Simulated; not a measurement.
Reactions of C2H6BFO, SMILES `COB(C)F`.

Program: an electronic-structure code. Geometries: PBE0-D4/def2-TZVP. ΔE: electronic, gas phase. CBS: MP2 limit from def2 TZ/QZ plus the TZ coupled-cluster correction, frozen cores. This one scheme is used for every species. DFT in def2-TZVPP. def2 core potentials past Kr. For Br, Sn outer-core shells are correlated without core-valence functions, which leaves a few kJ/mol of doubt a bond. Scalar relativity is left out up to krypton. One conformer a species, not always the lowest.

| reaction | ωB97X-V (kJ/mol) | MP2/CBS(def2) (kJ/mol) | ωB97M-V (kJ/mol) | r2SCAN-D4 (kJ/mol) | CCSD(T)/CBS(def2) (kJ/mol) |
| --- | --- | --- | --- | --- | --- |
| `COB(C)F` + HCl → `COB(F)Cl` + CH₄ | -81 | -85 | -82 | -86 | -80 |
| `COB(C)F` + `[BH2][SnH2][OH]` → `BB(C)F` + `C[O][SnH2][OH]` | 131 | 134 | 139 | 135 | 134 |
| `COB(C)F` + `[CH3][Sn]([F])([F])[SH]` → `COB(F)S` + `[CH3][Sn]([CH3])([F])[F]` | 14 | 11 | 15 | 15 | 13 |
| `COB(C)F` + `BNC` → `BN(C)B(C)F` + CH₃OH | 56 | 51 | 56 | 59 | 53 |
| `COB(C)F` + H₂S → `COB(C)S` + H–F | 77 | 59 | 77 | 74 | 67 |
| `COB(C)F` + H₂ → `CBF` + CH₃OH | 124 | 129 | 127 | 132 | 125 |
| `COB(C)F` + `C=N[SiH2]S` → `C=NB(C)F` + `CO[SiH2]S` | 9 | 10 | 9 | 5 | 10 |
| `COB(C)F` + HBr → `COB(C)Br` + H–F | 61 | 39 | 61 | 59 | 49 |
| `COB(C)F` + `NB(N)O` → `COB(N)N` + `COBF` | 94 | 103 | 98 | 100 | 99 |
| `COB(C)F` + H₂O → CH₃OH + `CB(O)F` | -5 | 1 | -4 | -4 | 0 |

Largest T1 diagnostic: 0.014, for `[BH2][SnH2][OH]`.

Wall-clock times of runs on species here (2 to 14 atoms): PBE0-D4/def2-TZVPP single point (28 runs), 0.05 to 5.5 s each on 2 to 4 threads; PBE0-D4/def2-TZVP vibrational analysis (26 runs), 0.15 s to 5.1 min each on 2 to 4 threads, plus one NVIDIA H100 GPU for one of the runs. They ran on various AMD EPYC, Arm Neoverse and Intel Xeon processors (where recorded). Some hosts and some GPUs were shared, and the program was a development build.
